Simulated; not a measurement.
C2H6ClOY, SMILES `C[O][Y]([CH3])[Cl]`, relaxed with RKS PBE0-D4/def2-TZVP from a GFN2-xTB geometry. The force threshold is 0.005 eV/Å; the program also tests the step.

Total charge 0; spin multiplicity 1. Y takes the def2 core potential.

Start:

```xyz
11

C     0.115    0.234   -1.926
O    -0.723   -0.605   -1.194
Y    -0.113   -1.432    0.439
C    -0.607    0.166    2.057
Cl    2.298   -1.208    0.152
H     0.879   -0.338   -2.477
H     0.617    0.977   -1.277
H    -0.498    0.781   -2.654
H    -0.164    1.078    1.627
H    -0.135   -0.009    3.027
H    -1.668    0.356    2.226
```

| step | energy (eV) | largest force (eV/Å) | largest move (Å) |
| --- | --- | --- | --- |
| 1 | -17780.5937 | 1.335 | 0.000 |
| 2 | -17780.7491 | 0.189 | 0.195 |
| 3 | -17780.8200 | 0.257 | 0.196 |
| 4 | -17780.8783 | 0.340 | 0.196 |
| 5 | -17780.9344 | 0.433 | 0.197 |
| 6 | -17780.9850 | 0.426 | 0.198 |
| 7 | -17781.0249 | 0.418 | 0.199 |
| 8 | -17781.0483 | 0.446 | 0.192 |
| 9 | -17781.0813 | 0.156 | 0.200 |
| 10 | -17781.0878 | 0.046 | 0.099 |
| 11 | -17781.0885 | 0.068 | 0.030 |
| 13 | -17781.0901 | 0.031 | 0.048 |
| 15 | -17781.0903 | 0.031 | 0.016 |
| 17 | -17781.0904 | 0.005 | 0.007 |
| 19 | -17781.0904 | 0.004 | 0.012 |
| 21 | -17781.0904 | 0.010 | 0.010 |
| 23 | -17781.0905 | 0.015 | 0.009 |
| 25 | -17781.0905 | 0.018 | 0.019 |
| 27 | -17781.0905 | 0.001 | 0.002 |
| 29 (rejected) | -17781.0905 | 0.028 | 0.047 |
| 30 | -17781.0905 | 0.003 | 0.021 |

End:

```xyz
11

C     0.016    0.413   -2.447
O     0.111   -0.161   -1.185
Y     0.436   -0.992    0.595
C    -0.599    0.186    2.340
Cl    2.402   -2.409    1.155
H     0.686   -0.082   -3.161
H     0.282    1.476   -2.415
H    -1.007    0.337   -2.834
H    -0.183    1.199    2.437
H    -0.466   -0.293    3.319
H    -1.679    0.325    2.197
```

Hardware: 4 threads of an AMD EPYC 9R45 on a shared host. Wall time 43 s, peak host memory 0.6 GiB.
